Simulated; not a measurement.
The gradient vanishes at this geometry of [Ga(Me)(NH2)]+ (point group Cs).

```xyz
8

Ga    -0.5047    -0.8174    -0.8528
C     -0.2381     1.2031    -0.8896
H     -0.7995     1.5950    -0.0406
H     -0.6175     1.5762    -1.8372
H      0.8351     1.3660    -0.7849
N      0.3009    -1.5062     1.1199
H      0.3030    -2.4854     1.4252
H      0.7206    -0.9313     1.8598
```
Charge +1, spin multiplicity 3.

Problem. A frequency calculation with B3LYP (VWN5)/def2-TZVP, unrestricted follows. What does it show?

Solution. Minimum. Harmonic wavenumbers (cm⁻¹): 75, 116, 121, 273, 429, 497, 542, 655, 719, 1141, 1409, 1429, 1526, 3038, 3143, 3175, 3373, 3473. At this level the state lies 54.7 kcal/mol above the end found at multiplicity 1. At this point <S²> = 2.01.
